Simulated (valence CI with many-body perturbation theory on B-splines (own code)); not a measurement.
## Energy levels of Rf³³⁺

Level of theory: configuration interaction combined with many-body perturbation theory (CI+MBPT): three valence electrons over a frozen Dirac-Fock core [Xe] 4f14, a basis of 7 s, 7 p, 8 d, 6 f, 4 g, 1 h functions for each j, with the one-electron correlation potential Σ1 (screened to all orders), the two-electron term Σ2, the three-electron term Σ3, Breit, model QED; selected single and double excitations, second order for the rest, scaled by the run's own slope (own B-spline code, finite nucleus).

The last digits are not significant, and no measured levels were compared; by estimate large intervals hold to a few tenths of a per cent, small ones and those within an open d or f shell to about a per cent. The list stops below the first excitations out of the core.

Levels 1 to 19 of 19, with energies above the lowest level, (5d3/2^3) J=3/2. "Leading %" is the weight of the configuration and term that name the level; weights of strongly mixed levels are sums over their largest components and can fall short. In the jj column 3d3/2^4 stands for four electrons in 3d with j = 3/2. Lifetimes count E1, E2, E3, M1 and M2 decay at the calculated energies, and are blank where another channel may lead or the interval is too uncertain; long ones can be off by a factor of two.

```tsv
No.	Configuration	Term	J	E (cm⁻¹)	Leading %	Lifetime	Second component	Leading jj
1	5d3	4F	3/2	0	42		40 % 5d3 2D	5d3/2^3 (99 %)
2	5d3	4F	5/2	183210	80	7.15 μs	17 % 5d3 2D	5d3/2^2 5d5/2 (99 %)
3	5d3	4P	3/2	195460	38	9.15 μs	33 % 5d3 4F	5d3/2^2 5d5/2 (99 %)
4	5d3	2G	7/2	207760	50	2.22 ms	29 % 5d3 4F	5d3/2^2 5d5/2 (98 %)
5	5d3	2H	9/2	207990	48		41 % 5d3 2G	5d3/2^2 5d5/2 (100 %)
6	5d3	4P	1/2	208020	57	24.0 μs	43 % 5d3 2P	5d3/2^2 5d5/2 (100 %)
7	5d3	2D	5/2	260450	47	78.9 μs	28 % 5d3 4P	5d3/2^2 5d5/2 (98 %)
8	5d3	4F	7/2	387050	69	4.04 μs	28 % 5d3 2G	5d3/2 5d5/2^2 (99 %)
9	5d3	4F	9/2	399180	49	6.90 μs	40 % 5d3 2H	5d3/2 5d5/2^2 (99 %)
10	5d3	4P	3/2	407860	40	3.58 μs	37 % 5d3 2D	5d3/2 5d5/2^2 (100 %)
11	5d3	2P	1/2	414550	57	5.35 μs	43 % 5d3 4P	5d3/2 5d5/2^2 (100 %)
12	5d3	4P	5/2	416020	46	6.43 μs	32 % 5d3 2D	5d3/2 5d5/2^2 (98 %)
13	5d3	2H	11/2	420990	100	17.5 μs		5d3/2 5d5/2^2 (100 %)
14	5d3	2D	5/2	438080	45	11.0 μs	42 % 5d3 2F	5d3/2 5d5/2^2 (99 %)
15	5d3	2F	7/2	438830	76	13.7 μs	22 % 5d3 2G	5d3/2 5d5/2^2 (99 %)
16	5d3	2D	3/2	483530	82	7.30 μs	13 % 5d3 2P	5d3/2 5d5/2^2 (98 %)
17	5d3	2G	9/2	602600	48	3.49 μs	40 % 5d3 4F	5d5/2^3 (99 %)
18	5d3	2P	3/2	630600	44	3.34 μs	39 % 5d3 2D	5d5/2^3 (98 %)
19	5d3	2D	5/2	654040	59	2.85 μs	21 % 5d3 2F	5d5/2^3 (98 %)
```

The ionisation energy to 5d2 3F_2 of the next ion comes out as 1074.8 eV (NIST: 1073 ± 5 eV (theoretical)). All 19 levels together are meant to be complete up to 889020 cm⁻¹.

Cost: the run behind this took 47 s of wall time on one thread of Intel Xeon at 2.3 GHz. The host was shared with other jobs, which can slow a run.
